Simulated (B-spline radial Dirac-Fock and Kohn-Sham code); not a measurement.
Characteristic X-ray lines: Sg⁸⁵⁺

System: Sg⁸⁵⁺ in the configuration 1s2 2s2 2p6 3s2 3p6 3d3 (predicted ground configuration).

Level of theory: Dirac-Fock ΔSCF + Breit + QED; a radial atomic solver. A line energy is the difference of two single-hole energies; the list is a selection of electric-dipole transitions between resolved j subshells. Correlation energy is missing from these numbers.

```csv
line,energy (eV),wavelength (Å)
K-M3,159556.8,0.077705
K-M2,157448.1,0.078746
K-L3,141090.9,0.087875
K-L2,133121.1,0.093136
L1-M3,27400.0,0.45250
L1-M2,25291.3,0.49022
L2-M1,23923.2,0.51826
L3-M1,15953.4,0.77716
```

Values without a named source are computed, but for edge energies of neutral atoms, which are taken from tables.
